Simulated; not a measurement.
Gas-phase electronic energies from the program, PBE0-D4/def2-TZVP geometries. CCSD(T)/CBS is the MP2 limit (def2-TZVPP, def2-QZVPP) plus CCSD(T) − MP2 in def2-TZVPP, frozen cores. This one scheme is used for every species. Functionals use def2-TZVPP. One conformer a species, not always the lowest.

Reaction (cleavage of the Si–Si bond): `N[SiH](O)[Si](N)(Cl)Cl` + CH₃OH → `CO[SiH](N)O` + `N[SiH](Cl)Cl`

CCSD(T)/CBS gives -122.8 kJ/mol.

Problem. Another level gave -124.7 kJ/mol. Which?
A. r2SCAN-D4/def2-TZVPP
B. MP2/def2-TZVPP
C. PBE-D4/def2-TZVPP
D. ωB97M-V/def2-TZVPP

Solution. D. ωB97M-V -124.7, MP2/def2-TZVPP -129.1, r2SCAN-D4 -118.5, PBE-D4 -92.8 kJ/mol.

Largest T1 diagnostic among the species: 0.011.

In def2-TZVPP, CCSD(T) changes the Hartree–Fock value by +28.2 kJ/mol (the triples alone add +4.8 kJ/mol) and MP2 changes it by +24.2 kJ/mol. The D4 term adds +11.2 kJ/mol with B3LYP and +6.8 kJ/mol with PBE0; it sums over pairs of atoms, weighted by their polarisabilities, and B3LYP, whose exchange is more repulsive, gets the larger term. From PBE to PBE0 (25 % exact exchange), in def2-TZVPP and without D4, ΔE moves by −10.5 kJ/mol.

B3LYP here is the variant with VWN-RPA as its local correlation; programs differ in this.

CCSD(T)/CBS has its own doubt, a few kJ/mol and more with outer-core shells, so smaller differences from it don't rank the levels.

Wall-clock times of runs on species here (6 to 13 atoms): PBE-D4/def2-TZVPP single point (4 runs), 1.4 to 10 s each on 2 to 4 threads, plus one NVIDIA H100 GPU for one of the runs; PBE0-D4/def2-TZVP vibrational analysis (3 runs), 29 s to 2.9 min each on 2 to 4 threads. They ran on AMD EPYC 7R13 or Arm Neoverse V1 (where recorded). Some hosts and some GPUs were shared, and the program was a development build.
